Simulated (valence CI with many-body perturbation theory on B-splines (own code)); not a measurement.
E1 transitions of Th⁶⁺

Method: relativistic CI+MBPT: six valence electrons over a frozen Dirac-Fock core [Xe] 4f14 5d10, radial functions for each j: 9 s, 9 p, 8 d, 6 f, 3 g, 1 h, with the one-electron correlation potential Σ1, the two-electron term Σ2, the three-electron term Σ3, Breit, model QED; selected CI, second order for the rest, scaled by the run's own slope (own B-spline code, finite nucleus).

Against measured spectra of neutral and singly charged lanthanides and actinides this method errs by a few hundred cm⁻¹ within a configuration and by up to about 5,000 between configurations. No measured levels were compared; by estimate levels hold to about 250 cm⁻¹ or 0.2 % of their energy and the worst to 1 %, as in measured heavy ions of charge 2 to 7; those with d or f electrons hold less well. Among the levels kept, up to 690 cm⁻¹ of a level comes from second order outside the variational space, and about a tenth of that is noise between levels of different J, which matters for small intervals.

Lines 51 to 66 of 66 in falling wavelength, among levels below 208370 cm⁻¹, chosen from the strongest by gf and those to the six lowest levels. Wavelengths and rates use the calculated energies, so an error of 300 cm⁻¹ moves a line at 1348 Å by 0.4 % and its rate by three times that or more. Electric multipoles are in the length gauge, E1 and E2 with the static RPA response of the core. Weak lines are less certain than strong ones. Lines between different terms over intervals too small for the method are left out, as are lines whose strength nearly cancels.

Levels are named by their leading jj configuration (3d3/2^4 stands for four electrons in 3d with j = 3/2), which in mixed levels can hold well under half, so a name can repeat and another be missing.

| λ vac (Å) | Upper | Lower | A (s⁻¹) | log gf | Branch % |
| --- | --- | --- | --- | --- | --- |
| 1348 | (6s^2 6p1/2^2 6p3/2 6d5/2) J=4 | (5f5/2 6s^2 6p1/2^2 6p3/2) J=4 | 4.29e+07 | -0.98 | 13.0 |
| 1320 | (6s^2 6p1/2^2 6p3/2 6d5/2) J=2 | (5f5/2 6s^2 6p1/2^2 6p3/2) J=3 | 1.85e+07 | -1.62 | 1.1 |
| 1273 | (6s^2 6p1/2^2 6p3/2 6d5/2) J=4 | (5f5/2 6s^2 6p1/2^2 6p3/2) J=3 | 2.07e+06 | -2.34 | 0.6 |
| 895.4 | (6s^2 6p1/2^2 6p3/2 6d3/2) J=2 | (6s^2 6p1/2 6p3/2^3) J=2 | 8.70e+05 | -3.28 | 0.1 |
| 872.8 | (6s^2 6p1/2^2 6p3/2 6d3/2) J=1 | (6s^2 6p1/2 6p3/2^3) J=2 | 3.23e+05 | -3.96 | 0.0 |
| 863.7 | (6s^2 6p1/2^2 6p3/2 6d3/2) J=3 | (6s^2 6p1/2 6p3/2^3) J=2 | 2.98e+05 | -3.63 | 0.1 |
| 842.3 | (6s^2 6p1/2^2 6p3/2 6d3/2) J=2 | (6s^2 6p1/2 6p3/2^3) J=1 | 3.42e+06 | -2.74 | 0.6 |
| 829.3 | (6s^2 6p1/2^2 6p3/2 6d5/2) J=2 | (6s^2 6p1/2 6p3/2^3) J=2 | 2.48e+07 | -1.89 | 1.5 |
| 822.2 | (6s^2 6p1/2^2 6p3/2 6d3/2) J=1 | (6s^2 6p1/2 6p3/2^3) J=1 | 1.04e+06 | -3.50 | 0.1 |
| 810.5 | (6s^2 6p1/2^2 6p3/2 6d3/2) J=0 | (6s^2 6p1/2 6p3/2^3) J=1 | 3.08e+06 | -3.52 | 1.3 |
| 783.5 | (6s^2 6p1/2^2 6p3/2 6d5/2) J=2 | (6s^2 6p1/2 6p3/2^3) J=1 | 4.38e+07 | -1.70 | 2.6 |
| 566.6 | (6s^2 6p1/2^2 6p3/2 6d3/2) J=1 | (6s^2 6p1/2^2 6p3/2^2) J=0 | 9.27e+07 | -1.87 | 8.7 |
| 529.1 | (6s^2 6p1/2^2 6p3/2 6d3/2) J=2 | (6s^2 6p1/2^2 6p3/2^2) J=2 | 3.22e+08 | -1.17 | 55.1 |
| 521.1 | (6s^2 6p1/2^2 6p3/2 6d3/2) J=1 | (6s^2 6p1/2^2 6p3/2^2) J=2 | 7.46e+08 | -1.04 | 70.3 |
| 517.8 | (6s^2 6p1/2^2 6p3/2 6d3/2) J=3 | (6s^2 6p1/2^2 6p3/2^2) J=2 | 2.80e+08 | -1.10 | 50.1 |
| 505.3 | (6s^2 6p1/2^2 6p3/2 6d5/2) J=2 | (6s^2 6p1/2^2 6p3/2^2) J=2 | 1.38e+09 | -0.58 | 83.4 |

The calculation behind this took 35 min of wall time on one thread of Intel Xeon at 2.3 GHz. The host was shared with other jobs.
